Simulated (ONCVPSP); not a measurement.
Dy: ONCV pseudisation with LDA (Perdew-Wang 92), scalar-relativistic reference atom.

Input for ONCVPSP 4.0.1:

```
# ATOM AND REFERENCE CONFIGURATION
# atsym  z   nc   nv     iexc    psfile
  Dy 66.00   12    2  -001012      upf
#
#   n    l    f
    1    0    2.00
    2    0    2.00
    2    1    6.00
    3    0    2.00
    3    1    6.00
    3    2   10.00
    4    0    2.00
    4    1    6.00
    4    2   10.00
    4    3    9.00
    5    0    2.00
    5    1    6.00
    5    2    1.00
    6    0    2.00
#
# PSEUDOPOTENTIAL AND OPTIMIZATION
# lmax
    2
#
#   l,   rc,      ep,       ncon, nbas, qcut
    0    2.85    0.00    3    7    2.30
    1    2.95    0.43    5    9    2.50
    2    3.75    0.00    3    8    4.20
#
# LOCAL POTENTIAL
# lloc, lpopt,  rc(5),   dvloc0
    4    5    1.80    6.00
#
# VANDERBILT-KLEINMAN-BYLANDER PROJECTORs
# l, nproj, debl
    0    1    3.90
    1    2    3.50
    2    2    2.10
#
# MODEL CORE CHARGE
# icmod, fcfact, rcfact
    3    1.50    1.20
#
# LOG DERIVATIVE ANALYSIS
# epsh1, epsh2, depsh
   -2.00    5.00    0.02
#
# OUTPUT GRID
# rlmax, drl
    6.00    0.01
#
# TEST CONFIGURATIONS
# ncnf
    4
# nvcnf
#   n    l    f
    2
    5    2    1.00
    6    0    1.00
#
    2
    5    2    1.00
    6    0    0.00
#
    2
    5    2    1.00
    6    0    1.50
#
    3
    5    2    0.00
    6    0    2.00
    6    1    1.00
#
```

Command:

```bash
oncvpsp.x < Dy.dat > Dy.out
```

Resulting log (shortened: citation, most of the input echo, consistency checks and plot data are left out):

```
ONCVPSP  (Optimized Norm-Conservinng Vanderbilt PSeudopotential)
scalar-relativistic version 4.0.1

#   n    l    f        energy (Ha)
    1    0    2.00    -1.9704946E+03
    2    0    2.00    -3.2839105E+02
    2    1    6.00    -2.9151977E+02
    3    0    2.00    -7.3304963E+01
    3    1    6.00    -6.1987348E+01
    3    2   10.00    -4.7404062E+01
    4    0    2.00    -1.4694190E+01
    4    1    6.00    -1.0961409E+01
    4    2   10.00    -5.8768953E+00
    4    3    9.00    -3.4503516E-01
    5    0    2.00    -1.9463537E+00
    5    1    6.00    -1.0518133E+00
    5    2    1.00    -9.0983598E-02
    6    0    2.00    -1.6201328E-01

Reference configufation results
  iterations    32
  all-electron total energy (Ha)   -1.21491930D+04

Begin loop to  construct optimized pseudo wave functions
and semi-local pseudopoentials for all angular momenta

Calculating optimized projector #   1

 for l=   0

    Fraction of norm inside rc  0.239085
    Optimizing pswf for qcut=   2.29 a_B^-1,  ecut=   2.63 Ha
    Residual kinetic energy error=  1.62D-04 Ha
 ERROR pspot:  first pseudo wave function has node,          program will stop
 ERROR pspot: try changing psp parameters for this l
```

The run stopped because the optimised pseudo-wave of the first projector has a node, so the radial equation cannot be inverted for a potential.

The run took about 0.36 s on one core of a shared server CPU.
